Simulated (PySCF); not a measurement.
Levels of At⁸⁰⁺ from EOM-EA-GCCSD

Reference: closed-shell At⁸¹⁺, [He] 2s2; one electron is added. Calculated with PySCF 2.14, two-component X2C-1e with screened spin-orbit coupling, an uncontracted even-tempered set (16 s from 19 bohr⁻², ratio 2.6; 14 p from 24 bohr⁻², ratio 2.6; 7 d from 25 bohr⁻², ratio 2.8; 4 f from 460 bohr⁻², ratio 2.8); frozen nothing; the 32 highest virtual spinors dropped; of the others 54 kept and the rest restored at second order. No Breit or QED terms. Binding energies in eV.

```
level  Koopmans
2p1/2   26115.9
2p3/2   23308.3
```

**Question.** How does correlation move these levels?

**Answer.** 2p1/2: second order 26114.3, EOM-CCSD 26109.8; 2p3/2: second order 23309.6, EOM-CCSD 23309.6.

For comparison, the ionisation energy of At⁸⁰⁺ is 26090 ± 150 eV (theoretical estimate listed by NIST; NIST Atomic Spectra Database, ionization energies).

Only part of the computed levels is shown.
